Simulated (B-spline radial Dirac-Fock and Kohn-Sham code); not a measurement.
## Auger parameter of protactinium: the K level and its strongest K-LL line

Level of theory: multi-electron Dirac-Fock with separately optimised hole states, Breit and Lamb-shift corrections added in first order; an atomic code on a B-spline grid. The modified Auger parameter α′ is the binding energy plus the kinetic energy of the Auger electron; it does not depend on the energy zero. For free ions it tends to fall with charge, since less charge screens the final holes.

```
            species           configuration  binding 1s (eV)  Auger line  kinetic (eV)   α′ (eV)
                 Pa        [Rn] 5f2 6d1 7s2         112598.4    L2L3 J=2       75205.0  187803.4
                 Pa            [Rn] 5f4 6d1         112589.7    L2L3 J=2       75219.5  187809.2
                 Pa            [Rn] 5f2 6d3         112596.0    L2L3 J=2       75209.0  187805.0
                 Pa        [Rn] 5f2 6d2 7s1         112597.1    L2L3 J=2       75207.1  187804.2
                 Pa        [Rn] 5f3 6d1 7s1         112593.1    L2L3 J=2       75212.7  187805.8
                Pa⁺            [Rn] 5f2 7s2         112606.7    L2L3 J=2       75194.9  187801.6
                Pa⁺            [Rn] 6d2 7s2         112616.9    L2L3 J=2       75182.0  187798.9
               Pa²⁺            [Rn] 5f2 6d1         112612.4    L2L3 J=2       75188.9  187801.3
Pa²⁺ (Watson 1.8 Å)            [Rn] 5f2 6d1         112597.5    L2L3 J=2       75204.5  187802.1
               Pa³⁺                [Rn] 5f2         112622.6    L2L3 J=2       75177.2  187799.8
  Pa³⁺ (Watson 2 Å)                [Rn] 5f2         112601.1    L2L3 J=2       75198.8  187799.8
  Pa³⁺ (Watson 3 Å)                [Rn] 5f2         112608.2    L2L3 J=2       75191.6  187799.8
               Pa⁴⁺                [Rn] 5f1         112639.2    L2L3 J=2       75157.9  187797.1
               Pa⁵⁺  [Xe] 4f14 5d10 6s2 6p6         112657.3    L2L3 J=2       75137.2  187794.5
Pa⁵⁺ (Watson 1.8 Å)  [Xe] 4f14 5d10 6s2 6p6         112617.4    L2L3 J=2       75177.2  187794.6
  Pa⁵⁺ (Watson 3 Å)  [Xe] 4f14 5d10 6s2 6p6         112633.3    L2L3 J=2       75161.2  187794.5
               Pa⁶⁺  [Xe] 4f14 5d10 6s2 6p5         112673.8    L2L3 J=2       75120.3  187794.0
               Pa⁷⁺  [Xe] 4f14 5d10 6s2 6p4         112690.9    L2L3 J=2       75102.8  187793.7
               Pa⁸⁺  [Xe] 4f14 5d10 6s2 6p3         112708.7    L2L3 J=2       75084.7  187793.5
```

Values without a named source are computed, but for edge energies of neutral atoms, which are taken from tables.

Of two of the runs behind this, the shorter needed 85 s of wall time and the longer 86 s, on one thread of Arm Neoverse N1 or Intel Xeon Platinum 8488C (Sapphire Rapids). The hosts were shared, so the times are rough.
